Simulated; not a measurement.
Lr16+, 87 electrons, occupied as [Hg] 5f7.

Calculated with a radial shooting solver on a logarithmic mesh with Libxc functionals: Dirac Kohn-Sham, PBE, spin-unpolarised, spherical densities, finite nucleus; open shells fill j = l - 1/2 first; Fermi nuclear charge, rms radius 5.95 fm (estimated from 0.836 A^(1/3) + 0.57 fm).

Energy parts (eV):
part                       energy
total                 -1024412.34
kinetic                1348882.96
electron-nucleus      -2704022.30
Hartree                 346543.44
exchange-correlation    -15816.45

Orbitals (lengths in bohr, moments of r in powers of bohr; r(max) is where P^2 peaks):
| orbital | occ. | eigenvalue (eV) | r(max) |
|---|---|---|---|
| 1s1/2 | 2 | -153579.6 | 0.006496 |
| 2s1/2 | 2 | -30265.91 | 0.04045 |
| 2p1/2 | 2 | -29368.46 | 0.02771 |
| 2p3/2 | 4 | -22538.33 | 0.03820 |
| 3s1/2 | 2 | -8145.724 | 0.1151 |
| 3p1/2 | 2 | -7721.328 | 0.1056 |
| 3p3/2 | 4 | -6101.679 | 0.1261 |
| 3d3/2 | 4 | -5435.325 | 0.09607 |
| 3d5/2 | 6 | -5131.773 | 0.1013 |
| 4s1/2 | 2 | -2440.904 | 0.2549 |
| 4p1/2 | 2 | -2240.306 | 0.2497 |
| 4p3/2 | 4 | -1793.906 | 0.2880 |
| 4d3/2 | 4 | -1478.519 | 0.2743 |
| 4d5/2 | 6 | -1400.636 | 0.2847 |
| 4f5/2 | 6 | -985.5571 | 0.2360 |
| 4f7/2 | 8 | -963.4852 | 0.2404 |
| 5s1/2 | 2 | -811.7041 | 0.5141 |
| 5p1/2 | 2 | -726.3538 | 0.5223 |
| 5p3/2 | 4 | -604.4871 | 0.5956 |
| 5d3/2 | 4 | -477.7813 | 0.6226 |
| 5d5/2 | 6 | -458.9696 | 0.6439 |
| 6s1/2 | 2 | -347.1515 | 0.9989 |
| 5f5/2 | 6 | -310.1028 | 0.7079 |
| 5f7/2 | 1 | -306.1287 | 0.7188 |

The highest occupied level is 5f7/2 at -306.13 eV. For comparison, the ionisation energy in NIST's Atomic Spectra Database is 344 eV (theoretical). In exact Kohn-Sham theory the highest level is minus the ionisation energy, but local and semilocal functionals leave it too shallow, through self-interaction and a potential that decays too fast; potentials with the right tail come closer.

Beside tabulated values, note that spin-unpolarised runs miss the spin-polarisation part of the exchange energy of open shells.

The calculation behind this took 0.19 s (wall time) on one thread (processor not recorded).
